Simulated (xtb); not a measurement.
Relaxation of [C2H7OSi]+ (intended: bonds 6 C–H, 2 C–Si, 1 H–O, 1 O–Si; bond C3-H8 stretched by 0.9 A). Method: GFN2-xTB (xtb).

```bash
xtb start.xyz --gfn 2 --chrg 1 --uhf 0 --ohess vtight --cycles 600 --iterations 500
```

```xyz
11

C      0.420085     1.318961    -1.220752
Si    -0.279931     0.094595     0.005280
C      0.594068    -1.156196     1.091648
O     -1.847305     0.246268     0.089693
H      0.487853     2.314884    -0.779890
H      1.420839     1.037084    -1.553042
H     -0.220894     1.403781    -2.100354
H     -0.153997    -2.987820     0.872914
H      0.489743    -0.897261     2.147811
H      1.658982    -1.212218     0.875859
H     -2.569069    -0.162072     0.570662
```

Output:

```
   -------------------------------------------------
          |                Calculation Setup                |
           -------------------------------------------------

          program call               : xtb start.xyz --gfn 2 --chrg 1 --uhf 0 --ohess vtight --cycles 600 --iterations 500
          coordinate file            : start.xyz


molecular fragmentation (1/2 indicates fragments):
11111112111
# atoms in fragment 1/2:    10     1
 fragment masses (1/2) :       74.15        1.01
CMA distance (Bohr)    :   6.167
constraining FC (au)   :  0.0500

           -------------------------------------------------
          |                 G F N 2 - x T B                 |
           -------------------------------------------------

        Reference                      10.1021/acs.jctc.8b01176
      * Hamiltonian:
        H0-scaling (s, p, d)           1.850000    2.230000    2.230000
        zeta-weighting                 0.500000
      * Dispersion:
        s8                             2.700000
        a1                             0.520000
        a2                             5.000000
        s9                             5.000000
      * Repulsion:
        kExp                           1.500000    1.000000
        rExp                           1.000000
      * Coulomb:
        alpha                          2.000000
        third order                    shell-resolved
        anisotropic                    true
        a3                             3.000000
        a5                             4.000000
        cn-shift                       1.200000
        cn-exp                         4.000000
        max-rad                        5.000000


          ...................................................
          :                      SETUP                      :
          :.................................................:
          :  # basis functions                  29          :
          :  # atomic orbitals                  28          :
          :  # shells                           16          :
          :  # electrons                        24          :
          :  max. iterations                   500          :
          :  Hamiltonian                  GFN2-xTB          :
          :  restarted?                      false          :
          :  GBSA solvation                  false          :
          :  PC potential                    false          :
          :  electronic temp.          300.0000000     K    :
          :  accuracy                    1.0000000          :
          :  -> integral cutoff          0.2500000E+02      :
          :  -> integral neglect         0.1000000E-07      :
          :  -> SCF convergence          0.1000000E-05 Eh   :
          :  -> wf. convergence          0.1000000E-03 e    :
          :  Broyden damping             0.4000000          :
          :  net charge                          1          :
          :  unpaired electrons                  0          :
          ...................................................

 iter      E             dE          RMSdq      gap      omega  full diag
   1    -13.2267784 -0.132268E+02  0.710E+00    3.13       0.0  T
   2    -13.2794374 -0.526590E-01  0.622E+00    2.91       1.0  T
   3    -13.2870840 -0.764659E-02  0.320E+00    3.01       1.0  T
   4    -13.2737449  0.133390E-01  0.211E+00    2.74       1.0  T
   5    -13.2924714 -0.187265E-01  0.110E+00    2.89       1.0  T
   6    -13.2916044  0.867084E-03  0.543E-01    2.93       1.0  T
   7    -13.2928253 -0.122095E-02  0.419E-01    2.93       1.0  T
   8    -13.2942416 -0.141631E-02  0.747E-02    2.91       1.0  T
   9    -13.2942549 -0.132930E-04  0.235E-02    2.91       1.3  T
  10    -13.2942558 -0.887763E-06  0.149E-02    2.91       2.0  T
  11    -13.2942557  0.502445E-07  0.822E-03    2.91       3.7  T
  12    -13.2942562 -0.414948E-06  0.341E-03    2.91       8.8  T
  13    -13.2942562 -0.892629E-07  0.918E-04    2.91      32.8  T
  14    -13.2942563 -0.668685E-08  0.915E-05    2.91     329.6  T

   *** convergence criteria satisfied after 14 iterations ***

         #    Occupation            Energy/Eh            Energy/eV
      -------------------------------------------------------------
         1        2.0000           -0.9691672             -26.3724
       ...           ...                  ...                  ...
         6        2.0000           -0.6866181             -18.6838
         7        2.0000           -0.6702929             -18.2396
         8        2.0000           -0.6474647             -17.6184
         9        2.0000           -0.6443789             -17.5344
        10        2.0000           -0.6434636             -17.5095
        11        2.0000           -0.6166722             -16.7805
        12        2.0000           -0.5902779             -16.0623 (HOMO)
        13                         -0.4832049             -13.1487 (LUMO)
[...]

Topologies differ in total number of bonds
Writing topology from bond orders to xtbtopo.mol

molecular dipole:
                 x           y           z       tot (Debye)
 q only:       -0.477      -0.205       0.215
   full:       -0.471      -0.313       0.315       1.647
molecular quadrupole (traceless):
                xx          xy          yy          xz          yz          zz
 q only:        2.067       1.759      -0.777      -2.059      -5.021      -1.290
  q+dip:        2.402       2.343      -0.933      -2.660      -5.620      -1.469
   full:        1.809       2.723      -0.818      -2.842      -3.286      -0.990

           -------------------------------------------------
Molecule has the following symmetry elements: (sigma)
It seems to be the Cs point group
          |                Geometry Summary                 |
           -------------------------------------------------

      molecular mass/u    :       75.1619607
   center of mass at/Å    :       -0.3445507       0.0403872      -0.0192454
  moments of inertia/u·Å² :        0.7050556E+02   0.9954121E+02   0.1638536E+03
rotational constants/cm⁻¹ :        0.2390965E+00   0.1693533E+00   0.1028823E+00

 * 10 selected distances

     #   Z          #   Z                                           value/Å
     1   6 C        2  14 Si                                      1.8693334
     2  14 Si       3   6 C                                       1.8733778 (max)
     2  14 Si       4   8 O                                       1.5790055
     1   6 C        5   1 H                                       1.0899941
     1   6 C        6   1 H                                       1.0900039
     1   6 C        7   1 H                                       1.0925059
     3   6 C        8   1 H                                       1.0921610
     3   6 C        9   1 H                                       1.0921779
     3   6 C       10   1 H                                       1.0892506
     4   8 O       11   1 H                                       0.9585240 (min)

 * 4 distinct bonds (by element types)

   Z      Z             #   av. dist./Å        max./Å        min./Å
   1 H    6 C           6     1.0910156     1.0925059     1.0892506
   1 H    8 O           1     0.9585240     0.9585240     0.9585240
   6 C   14 Si          2     1.8713556     1.8733778     1.8693334
   8 O   14 Si          1     1.5790055     1.5790055     1.5790055

           -------------------------------------------------
          |               Frequency Printout                |
           -------------------------------------------------
 projected vibrational frequencies (cm⁻¹)
eigval :       -0.00    -0.00    -0.00     0.00     0.00     0.00
eigval :       39.30    55.67   159.37   221.70   225.71   401.28
eigval :      595.29   680.81   778.32   806.52   847.11   847.65
eigval :      888.90  1068.34  1346.11  1358.59  1383.72  1394.50
eigval :     1401.50  1404.68  2983.56  2986.79  2992.38  3007.97
eigval :     3016.04  3026.20  3555.11
 reduced masses (amu)
   1: 12.69   2: 12.87   3: 11.49   4: 14.06   5: 14.95   6: 17.91   7:  1.69   8:  1.26
   9: 11.81  10: 13.63  11: 18.90  12:  2.64  13:  3.26  14: 10.62  15:  2.72  16:  4.28
  17:  4.84  18:  4.09  19: 16.98  20: 20.10  21:  3.09  22:  2.98  23:  1.57  24:  1.58
  25:  1.57  26:  1.58  27:  1.70  28:  1.96  29:  1.60  30:  1.95  31:  1.55  32:  1.69
  33:  1.90
 IR intensities (km·mol⁻¹)
   1:  1.19   2:  2.56   3:  6.49   4:  7.22   5: 10.11   6: 12.61   7:  0.00   8:  0.12
   9:  5.46  10: 17.52  11:  9.05  12:186.20  13:230.72  14:  0.45  15:  3.51  16: 12.75
  17:134.55  18: 60.43  19:182.42  20:266.05  21: 81.99  22: 45.03  23: 18.33  24: 18.68
  25: 13.94  26: 11.96  27:  5.38  28:  3.52  29: 20.00  30:  3.39  31: 17.69  32:  5.93
  33:167.29
 Raman intensities (Ä⁴*amu⁻¹)
   1:  0.00   2:  0.00   3:  0.00   4:  0.00   5:  0.00   6:  0.00   7:  0.00   8:  0.00
   9:  0.00  10:  0.00  11:  0.00  12:  0.00  13:  0.00  14:  0.00  15:  0.00  16:  0.00
  17:  0.00  18:  0.00  19:  0.00  20:  0.00  21:  0.00  22:  0.00  23:  0.00  24:  0.00
  25:  0.00  26:  0.00  27:  0.00  28:  0.00  29:  0.00  30:  0.00  31:  0.00  32:  0.00
  33:  0.00
 output can be read by thermo (or use thermo option).
 writing <g98.out> molden fake output.
 recommended (thermochemical) frequency scaling factor: 1.0
           -------------------------------------------------
          |             Thermodynamic Functions             |
           -------------------------------------------------

cs  symmetry found (for desy threshold:  0.10E+00) used in thermo

          ...................................................
          :                      SETUP                      :
          :.................................................:
          :  # frequencies                          27      :
          :  # imaginary freq.                       0      :
          :  linear?                             false      :
          :  only rotor calc.                    false      :
          :  symmetry                               cs      :
          :  rotational number                       1      :
          :  scaling factor                  1.0000000      :
          :  rotor cutoff                   50.0000000 cm⁻¹ :
          :  imag. cutoff                  -20.0000000 cm⁻¹ :
          :.................................................:

    mode    ω/cm⁻¹     T·S(HO)/kcal·mol⁻¹    T·S(FR)/kcal·mol⁻¹   T·S(vib)
   ------------------------------------------------------------------------
       1     39.30    -1.57846 ( 27.62%)    -1.12676 ( 72.38%)    -1.25152
       2     55.67    -1.37297 ( 60.59%)    -1.02391 ( 39.41%)    -1.23538
       3    159.37    -0.76245 ( 99.04%)    -0.71287 (  0.96%)    -0.76197
       4    221.70    -0.57994 ( 99.74%)    -0.61515 (  0.26%)    -0.58003
       5    225.71    -0.57030 ( 99.76%)    -0.60984 (  0.24%)    -0.57039
   ------------------------------------------------------------------------

   temp. (K)  partition function   enthalpy   heat capacity  entropy
                                   cal/mol     cal/K/mol   cal/K/mol   J/K/mol
 298.15  VIB   150.                 2744.752     15.701     17.607
         ROT  0.819E+05              888.752      2.981     25.464
         INT  0.123E+08             3633.504     18.682     43.071
         TR   0.630E+27             1481.254      4.968     38.849
         TOT                        5114.7581    23.6505    81.9202   342.7540

       T/K    H(0)-H(T)+PV         H(T)/Eh          T*S/Eh         G(T)/Eh
   ------------------------------------------------------------------------
    298.15    0.815089E-02    0.935210E-01    0.389229E-01    0.545981E-01
   ------------------------------------------------------------------------

         :::::::::::::::::::::::::::::::::::::::::::::::::::::
         ::                  THERMODYNAMIC                  ::
         :::::::::::::::::::::::::::::::::::::::::::::::::::::
         :: total free energy         -13.204907266710 Eh   ::
         ::.................................................::
         :: total energy              -13.259505364008 Eh   ::
         :: zero point energy           0.085370126976 Eh   ::
         :: G(RRHO) w/o ZPVE           -0.030772029678 Eh   ::
         :: G(RRHO) contrib.            0.054598097298 Eh   ::
         :::::::::::::::::::::::::::::::::::::::::::::::::::::

optimized geometry written to: xtbopt.xyz


           -------------------------------------------------
          | TOTAL ENERGY              -13.259505364008 Eh   |
          | TOTAL ENTHALPY            -13.165984351250 Eh   |
          | TOTAL FREE ENERGY         -13.204907266710 Eh   |
          | GRADIENT NORM               0.000092316834 Eh/α |
          | HOMO-LUMO GAP               4.760693861513 eV   |
           -------------------------------------------------
```

Outcome: the intended bonds are there; minimum. Bonds are judged by distance (1.2 times the sum of covalent radii, 1.32 for bridging hydrogen, 1.5 where pieces are held stiffly; atoms across a flat four-ring of two O, N, S or halogen bridges, and doubly bridged s-block atoms, are not joined).
